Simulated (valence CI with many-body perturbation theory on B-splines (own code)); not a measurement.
**Cm⁸³⁺ in brief**

Method: valence CI with perturbative core correlation (CI+MBPT): three valence electrons over a frozen Dirac-Fock core [Ne], a basis of 9 s, 9 p, 8 d, 6 f, 3 g, 1 h functions for each j, with the one-electron correlation potential Σ1, the two-electron term Σ2, the three-electron term Σ3, Breit, model QED; selected CI, second order for the rest (own B-spline code, finite nucleus).

No measured spectrum was set against this ion. As an estimate, large intervals hold to a few tenths of a per cent, small ones and those within an open d or f shell to about a per cent.

Levels are named by their leading jj configuration (3d3/2^4 stands for four electrons in 3d with j = 3/2), which in mixed levels can hold well under half, so a name can repeat and another be missing.

Rates and lifetimes use the calculated energies. Strong lines usually hold to 10 to 20 %, long lifetimes can be off by a factor of two.

Question: What is the ground level?

Answer: (3s^2 3p1/2) J=1/2, composition 100 % 3s²3p ²P°, g = 0.630.

Question: What is the ionisation energy?

Answer: 12946 eV; NIST lists 12950 ± 190 eV (theoretical).

Question: Among levels below 26958 × 10³ cm⁻¹, which E1 lines absorb most strongly from the ground level?

Answer: to (3s^2 3d3/2) J=3/2 at 0.7534 nm, f = 0.806; to (3s 3p1/2 3p3/2) J=1/2 at 0.7764 nm, f = 0.302; to (3s 3p1/2 3p3/2) J=3/2 at 0.7864 nm, f = 0.0893.

Question: How well does LS coupling describe the low levels?

Answer: Among the lowest 20 levels the leading LS term, summed over configurations, holds 60 % on average. For single configurations the figures are 56 % in LS and 93 % in jj coupling. Terms mix most in the J = 3/2 level at 15364 × 10³ cm⁻¹, where the leading one holds 36 %.

Question: Where does the other parity begin?

Answer: At (3s 3p1/2^2) J=1/2, 2112.0 × 10³ cm⁻¹.

Timing: the calculation behind this took 24 s on one thread of Arm Neoverse N1. The host was shared with other jobs, which can slow a run.
